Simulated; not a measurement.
Ideal-gas functions of `C=[CH][AlH][OH]` at 400 K and 1 bar, from a frequency run at PBE0-D4/def2-TZVP.

Molar mass 72.04 g/mol, point group Cs (symmetry number 1), electronic degeneracy 1, moments of inertia 41.265, 130.657, 171.922 u Å². Harmonic wavenumbers (cm⁻¹, unscaled): 105, 124, 333, 338, 393, 544, 579, 618, 706, 867, 1009, 1022, 1066, 1288, 1440, 1645, 1922, 3110, 3126, 3195, 3968.

Use S(trans) = R[1.5 ln M + 2.5 ln T − 1.1517]; rotational temperatures θ = 24.2544 K / I; S(rot) = R[ln(√π/σ · √(T³/θAθBθC)) + 1.5]; for each mode x = 1.438777 ν̃/T, S = R[x/(eˣ − 1) − ln(1 − e⁻ˣ)] and H = RT x/(eˣ − 1); 1 cm⁻¹ = 0.0119627 kJ/mol; R = 8.31446 J/(mol·K).

Task: By hand: the entropy, in J/(mol·K).

Result: Translation 168.3. Rotation: θ = 0.5878, 0.1856, 0.1411 K, giving 109.3. Vibration, mode by mode: 16.46, 15.10, 7.29, 7.18, 6.10, 3.94, 3.57, 3.20, 2.49, 1.58, 1.05, 1.01, 0.89, 0.46, 0.29, 0.16, 0.07, 0.00, 0.00, 0.00, 0.00, in all 70.8. Electronic 0.0. Sum 348.4 J/(mol·K).

Task: By hand: H − E and G − E in kJ/mol, counted from the electronic energy.

Result: Zero-point energy ½ × 27398 × 0.0119627 = 163.9; thermal vibration 15.7; translation, rotation and pV give 4 RT = 13.3. H − E = 192.9 kJ/mol, and G − E = 192.9 − 400 × 348.4/1000 = 53.5 kJ/mol.

Vibration gives 20 % of the entropy, 31.6 J/(mol·K) of it from the modes under 150 cm⁻¹: soft modes count most, and the harmonic formula is weakest for them. The sum counts one conformer and one mirror image; others add a mixing term.

Wall-clock times of runs on this molecule (9 atoms): PBE0-D4/def2-TZVP relaxation, 96 s; PBE0-D4/def2-TZVP vibrational analysis, 6.6 min. They ran on 2 threads of AMD EPYC. The hosts were shared, and the program was a development build.
